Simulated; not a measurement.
Reactions of `BC(C)(C)F`.

Computed with an electronic-structure code on PBE0-D4/def2-TZVP structures; ΔE is electronic, products minus reactants. CCSD(T)/CBS is the MP2 limit (def2-TZVPP, def2-QZVPP) plus CCSD(T) − MP2 in def2-TZVPP, frozen cores. This one scheme is used for every species. Triplets are unrestricted, without spin–orbit coupling. def2 core potentials past Kr. For Se, Te outer-core shells are correlated without core-valence functions, which leaves a few kJ/mol of doubt a bond. Scalar relativity is left out up to krypton. Each species was taken in one conformer, which may not be the lowest. Close contacts that the SMILES don't draw, and that count in the energies: O···B 1.66 Å in `BC(C)(C)O`.

Question: Order these by ΔE at CCSD(T)/CBS, lowest first. (An estimate is asked.)
A. `BC(C)(C)F` + `C=C(N)O` → `BOC(=C)N` + `CC(C)F`
B. `BC(C)(C)F` + `CC(O)[SeH]` → `B[Se]C(C)O` + `CC(C)F`
C. `BC(C)(C)F` → `CBCCF`
D. `BC(C)(C)F` + `OBS` → `CSBO` + `BC(C)F`
E. `BC(C)(C)F` + H₂O → `BC(C)(C)O` + H–F
F. `BC(C)(C)F` + H₂Te → `B[TeH]` + `CC(C)F`
G. `BC(C)(C)F` → `BC(C)F` + `[CH2]` (triplet)
H. `BC(C)(C)F` + `CCCO` → `BOCCC` + `CC(C)F`

Answer: H (-39.2 kcal/mol), A (-32.9 kcal/mol), B (-30.0 kcal/mol), F (-22.4 kcal/mol), C (-10.8 kcal/mol), E (-3.1 kcal/mol), D (+6.4 kcal/mol), G (+107.6 kcal/mol).

Largest T1 diagnostic: 0.015, for `B[TeH]`.

Wall-clock times of runs on species here (2 to 14 atoms): PBE0-D4/def2-TZVPP single point (18 runs), 0.15 to 4.2 s each; PBE0-D4/def2-TZVP vibrational analysis (13 runs), 0.8 s to 2.8 min each. They ran on 2 to 4 threads of various AMD EPYC, Arm Neoverse and Intel Xeon processors (where recorded). Some hosts were shared with other jobs. The program was a development build.
